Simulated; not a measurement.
Input (RI-MP2/def2-TZVPPD):
A basis named .json is the Basis Set Exchange file of that set.

Input:
```yaml
crystal:
  periodic: [false, false, false]
  atoms:
    - {symbol: Sc, position_ang: [0.38147081, 0.18478914, 0.12900399]}
    - {symbol: F, position_ang: [-0.65158491, 0.88829231, -1.12099913]}
    - {symbol: F, position_ang: [-0.23851365, -1.31946697, 0.81998983]}
basis:
  gaussian:
    orbitals: def2-TZVPPD.json
    fitting: {mean_field: def2-universal-jkfit, correlation: def2-TZVPPD-RIFIT.json}
magnetization: {spin_polarized: true, initial_magnetization: 1}
correlation: {method: mp2, electrons: outside_noble_gas}
```

Output:

```
Functional definition: HF
integrals: 0.08 GiB planned
418 factors; integrals over basis functions are off by at most 1.6e0 eV
409 factors; integrals over basis functions are off by at most 9.3e1 eV
mean field: 0.35 GiB planned
mean field evaluation 1: about -26087.5962 eV, gradient 3.6e1 eV
mean field evaluation 2: about -26089.7660 eV, gradient 3.2e1 eV
mean field evaluation 4: about -26092.4935 eV, gradient 8.9e-1 eV
mean field evaluation 8: about -26092.5197 eV, gradient 1.3e-5 eV
mean field evaluation 16: about -26091.7309 eV, gradient 6.7e0 eV
mean field -26092.51965464 eV, -958.8824111632 hartree, gradient 1.7e-6 eV, S^2 0.750797; 5 other end points of the search recorded, 0 dependent functions left out
11 core orbitals not correlated
reference -26092.51965464 eV, -958.8824111632 hartree; 9, 8 occupied and 127, 128 virtual orbitals, 409 factors
second order -15.59374296 eV of doubles, -0.00000000 eV of singles
Total energy: -26108.11339760 eV, -959.4554706470 hartree
```

This state (charge 0, doublet) is run at the relaxed geometry of the species with charge 1 and multiplicity 1.
